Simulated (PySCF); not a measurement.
B(H)2(Me)(HOMe) (C₂H₉BO), SMILES BC.CO (of its parts, which are bonded in the computed structure), neutral, multiplicity 1. Atoms are numbered in the order given.

```xyz
13

B      0.9970    -0.4817     0.2754
H      1.0178    -1.4514    -0.4827
H      2.0906     0.0652     0.4228
C      0.1253    -0.6446     1.6161
H     -0.0057     0.2994     2.1938
H      0.6748    -1.3327     2.2952
H     -0.8806    -1.0982     1.4769
C     -1.0823     0.3550    -1.1972
O      0.2327     0.6737    -0.7022
H     -1.8012     0.1973    -0.3683
H     -0.9715    -0.5854    -1.7655
H     -1.4278     1.1649    -1.8688
H      0.1992     1.4975    -0.1763
```

Coordinates come from a PBE-D3(BJ)/def2-SVP optimisation. The structure was generated by enumeration; whether it is a known compound was not checked.

Method: PySCF with PBE/pcSseg-1.

GIAO shieldings, no solvent; atoms listed in one row are averaged. δ = σ(ref) − σ: ¹¹B against BF3 (σ = 83.9 ppm); ¹H against TMS (σ = 31.49 ppm); ¹³C against TMS (σ = 182.0 ppm); ¹⁷O against H2O (σ = 334.3 ppm), references at their B3LYP-D3(BJ)/def2-TZVP geometries, non-relativistic.

Problem. Estimate the chemical shifts. (An estimate is asked for; the answer gives what the named calculation found.)

Solution. 
```json
[
 {"nucleus": "¹¹B", "atoms": "B1", "count": "1", "δ (ppm)": "-2.4"},
 {"nucleus": "¹H", "atoms": "H3", "count": "1", "δ (ppm)": "4.17"},
 {"nucleus": "¹H", "atoms": "H10, H11, H12", "count": "3", "δ (ppm)": "4.16"},
 {"nucleus": "¹H", "atoms": "H2", "count": "1", "δ (ppm)": "4.00"},
 {"nucleus": "¹H", "atoms": "H13", "count": "1", "δ (ppm)": "1.82"},
 {"nucleus": "¹H", "atoms": "H5, H6, H7", "count": "3", "δ (ppm)": "0.65"},
 {"nucleus": "¹³C", "atoms": "C8", "count": "1", "δ (ppm)": "61.9"},
 {"nucleus": "¹³C", "atoms": "C4", "count": "1", "δ (ppm)": "7.1"},
 {"nucleus": "¹⁷O", "atoms": "O9", "count": "1", "δ (ppm)": "55.4"}
]
```
